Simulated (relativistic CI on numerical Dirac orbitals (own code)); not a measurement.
**What each ingredient does to the levels of At⁴⁴⁺**

Base calculation: Dirac-Coulomb-Breit CI, KLI orbitals optimised for each configuration, QED by a radiative potential, unscaled Slater integrals.

Configurations in the expansion (outside the closed core [Ar] 3d10): 4s²4p⁶4d⁵, 4s²4p⁶4d⁴4f, 4s²4p⁵4d⁶, 4s4p⁶4d⁶, 4s²4p⁵4d⁵4f, 4s4p⁶4d⁵4f, 4s²4p⁶4d⁴5s, 4s²4p⁶4d³4f5s, 4s²4p⁶4d⁴5p, 4s²4p⁶4d⁴5d, 4s²4p⁵4d⁵5s, 4p⁶4d⁶4f, 4s²4p⁶4d⁴5f, 4s²4p⁶4d³5s5p, 4s4p⁶4d⁴4f5s, 4s²4p⁶4d⁴5g, 4s²4p⁶4d⁴6s, 4p⁶4d⁷, 4p⁵4d⁸, 4p⁵4d⁷4f, 4s²4p⁶4d³5s², 4s²4p⁶4d²4f5s², 4s²4p⁵4d³4f5s², 4s4p⁶4d³4f5s². Double excitations out of closed p, d and f shells are left out; levels of such configurations are missing from the list, as are those of other unlisted configurations, and high levels can miss mixing partners. These lack a partner that the ground configuration has and come out too high: 4s²4p⁵4d⁵5s.

Variants: (1) valence Slater integrals scaled by 0.9; (2) configuration mixing switched off. Shifts of the energy above 4s²4p⁶4d⁵ ²D5/2, in cm⁻¹, for the lowest level and the first level of each name with at least 55 % of one term (blank where a level changes its place among those of its configuration and J or its character, or is not in the variant):

| Level | Base | Δ(1) | Δ(2) |
| --- | --- | --- | --- |
| 4s²4p⁶4d⁵ ²D5/2 | 0 | 0 | 0 |
| 4s²4p⁶4d⁵ ²D3/2 | 429999 | -11601 | -3466 |
| 4s²4p⁶4d⁵ ⁴G9/2 | 583778 | +1720 | +5295 |
| 4s²4p⁶4d⁵ ²I13/2 | 598077 | +354 | +7728 |
| 4s²4p⁶4d⁵ ⁴D1/2 | 601519 | +396 | +3134 |
| 4s²4p⁶4d⁵ ²G7/2 | 645388 | -4195 | +5400 |
| 4s²4p⁶4d⁵ ⁴F5/2 | 656047 | -5558 | -565 |
| 4s²4p⁶4d⁵ ²P3/2 | 776912 | -17627 | +1842 |
| 4s²4p⁵4d⁶ ⁴H°13/2 | 2227164 | +10761 | -20067 |

At this charge energies of transitions that change n are usually good to better than 1 %, and those within a shell (Δn = 0) to a few per cent.

Ionisation energy from the two ground configurations alone: base 2266.41 eV. The NIST ASD value (theoretical) is 2266 eV.

LS names give the leading component of a level, which can be under half, so a name can repeat, a term be missing and a line seem to break the LS rules.

Timing: 3 timed runs behind this took 15 to 16 s of wall time each, on one thread of AMD EPYC 7R43 (Zen 3). The hosts were shared, so the times are rough.
